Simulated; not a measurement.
A geometry relaxed with PBE-D3(BJ)/def2-TZVP, charge 0, multiplicity 1:

```xyz
12

C      2.4343    -0.0390    -0.5955
C      1.2213     0.0000    -0.5088
N     -0.1177     0.0463    -0.4388
C     -0.8032    -1.2095    -0.1405
C     -0.7019     1.2352     0.1787
H      3.4955    -0.0667    -0.7198
H     -0.7401    -1.4768     0.9319
H     -1.8627    -1.1142    -0.4185
H     -0.3529    -2.0155    -0.7316
H     -0.6287     1.2127     1.2830
H     -0.1813     2.1264    -0.1909
H     -1.7626     1.3009    -0.1032
```

Write the SMILES and the bond lengths and angles.

`C#CN(C)C`
Bonds (Å): C1–C2 1.217, C1–H6 1.069, C2–N3 1.342, N3–C4 1.461, N3–C5 1.461, C4–H7 1.107, C4–H8 1.099, C4–H9 1.096, C5–H10 1.107, C5–H11 1.096, C5–H12 1.099. Bond angles (°): C2–C1–H6 177.4, C1–C2–N3 178.9, C2–N3–C4 116.7, C2–N3–C5 116.7, C4–N3–C5 115.2, N3–C4–H7 112.2, N3–C4–H8 109.0, N3–C4–H9 109.2, H7–C4–H8 108.7, H7–C4–H9 108.7, H8–C4–H9 108.9, N3–C5–H10 112.2, N3–C5–H11 109.2, N3–C5–H12 109.0, H10–C5–H11 108.7, H10–C5–H12 108.7, H11–C5–H12 108.9.
